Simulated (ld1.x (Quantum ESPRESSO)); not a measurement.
**Plane-wave convergence, TM potential for americium (Am)**

```json
{
  "Element": "americium",
  "Generator": "ld1.x (Quantum ESPRESSO) 7.5",
  "Type": "norm-conserving Troullier–Martins (Kleinman–Bylander form)",
  "Functional": "PBEsol",
  "Relativity": "scalar-relativistic",
  "Frozen core": "[Rn] 5f6",
  "Valence charge": "3",
  "Reference configuration": "6d1 7s2 7p0",
  "Partial waves": "7s (bound): rc 3.15 bohr; 7p (bound, empty): rc 3.95 bohr; 6d (bound): rc 2.30 bohr",
  "Local potential": "all-electron potential smoothed inside 3.35 bohr (lloc = -1)",
  "Core correction": "Bessel-smoothed model core inside 1.75 bohr"
}
```

The pseudo-atom Hamiltonian at the reference potential is diagonalised in spherical Bessel functions j_l(qr) that vanish at 20 bohr, with q² up to the cutoff. All-electron valence levels (Ry): 7s -0.3294, 7p -0.0801, 6d -0.1562.

How do the lowest levels (Ry) of each channel move with the cutoff, and are there ghosts?

```csv
cutoff (Ry),s #1,s #2,p #1,d #1,d #2,f #1,f #2,Σ f·Δε (mRy)
8,-0.3285,0.0001,-0.0800,-0.1471,0.0536,0.0974,0.2093,10.9
10,-0.3291,-0.0002,-0.0800,-0.1539,0.0531,0.0974,0.2093,2.8
12,-0.3293,-0.0003,-0.0800,-0.1553,0.0530,0.0974,0.2093,1.1
15,-0.3293,-0.0003,-0.0801,-0.1553,0.0530,0.0974,0.2093,1.0
18,-0.3293,-0.0003,-0.0801,-0.1556,0.0530,0.0974,0.2093,0.6
21,-0.3294,-0.0003,-0.0801,-0.1559,0.0530,0.0974,0.2093,0.3
25,-0.3294,-0.0003,-0.0801,-0.1561,0.0530,0.0974,0.2093,0.1
400,-0.3294,-0.0003,-0.0801,-0.1562,0.0530,0.0974,0.2093,0.0
```

Result: no extra level below or beside the all-electron valence levels (s, p, d, f tested); 10 mRy is reached at 10 Ry and 1 mRy at 18 Ry.

Time and hardware: the calculation behind this took 3.9 s (wall time) on one thread (processor not recorded).
